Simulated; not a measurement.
Results of a calculation; reference values are marked as such.
Correlation energies from several functionals, in hartree. Species: Cs+ [Xe]; Au [Xe] 4f14 5d10 6s1; K4+ [Ne] 3s2 3p3. Level of theory: non-relativistic Kohn-Sham, r2SCAN, spin-polarised, spherical densities, point nucleus; meta-GGA in the generalised Kohn-Sham scheme (a radial shooting solver on a logarithmic mesh with Libxc functionals). Every spin shell is full or empty, so the densities are truly spherical. Functionals are evaluated on that one density, not self-consistently.

| functional | Cs+ | Au | K4+ |
|---|---|---|---|
| PW92 | -5.2403 | -8.2060 | -1.2618 |
| Wigner | -2.8926 | -4.2587 | -0.71600 |
| Chachiyo | -5.1730 | -8.1150 | -1.2371 |
| PBE | -2.9505 | -4.8364 | -0.57394 |
| LYP | -2.7706 | -4.2842 | -0.63250 |
| P86 | -3.3453 | -5.4322 | -0.66011 |
| OP (B88) | -2.6948 | -4.1988 | -0.60566 |
| revTPSS | -2.9868 | -4.8744 | -0.59339 |
| r2SCAN | -2.9531 | -4.8861 | -0.57926 |
| Tao-Mo | -2.8525 | -4.7273 | -0.52827 |

Cost: 3 timed runs behind this needed 0.29 to 0.81 s of wall time each, on one thread (processor not recorded).
